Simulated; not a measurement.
All-electron atom: Hs4+ in [Rn] 5f14 6d4. Calculated with a radial shooting solver on a logarithmic mesh with Libxc functionals: scalar-relativistic Kohn-Sham, PBE, spin-polarised, spherical densities, finite nucleus; open shells are filled with parallel spins first (spin-orbit coupling, left out, can overturn this in heavy ions); Fermi nuclear charge, rms radius 5.97 fm (estimated from 0.836 A^(1/3) + 0.57 fm).

Radial electron density D(r) = 4 pi r^2 rho(r):

r (bohr),D(r) (e/bohr),spin D(r)
0.0004635,23.10,-0.000132
0.0006232,32.58,-0.000184
0.0008446,45.58,-0.000253
0.001136,61.95,-0.000337
0.001527,82.14,-0.000434
0.002069,106.1,-0.000540
0.002782,130.6,-0.000635
0.00377,152.5,-0.000708
0.005069,165.4,-0.000761
0.006815,165.3,-0.000861
0.009236,153.0,-0.00116
0.01242,141.7,-0.00164
0.0167,150.9,-0.00124
0.02263,188.3,0.00483
0.03042,221.6,0.0272
0.0409,210.3,0.0781
0.05543,177.9,0.147
0.07452,197.3,0.156
0.101,219.9,0.0395
0.1358,167.6,-0.0145
0.1826,154.0,0.198
0.2474,165.1,0.203
0.3327,95.79,-0.00195
0.4473,66.03,0.482
0.6061,63.52,0.343
0.815,39.10,-0.0852
1.096,21.75,1.59
1.485,10.48,3.15
1.996,3.599,2.20
2.706,0.7454,0.646
3.638,0.08069,0.0785
4.891,0.002849,0.00284

D(r) has 5 maxima, at r = 0.00585, 0.0330, 0.0955, 0.225, 0.521 bohr, and minima at 0.0131, 0.0586, 0.163, 0.437 bohr, inside which lie 1.79, 10.58, 30.25, 62.87 electrons.

The run behind this needed 0.46 s of wall time on one thread (processor not recorded).
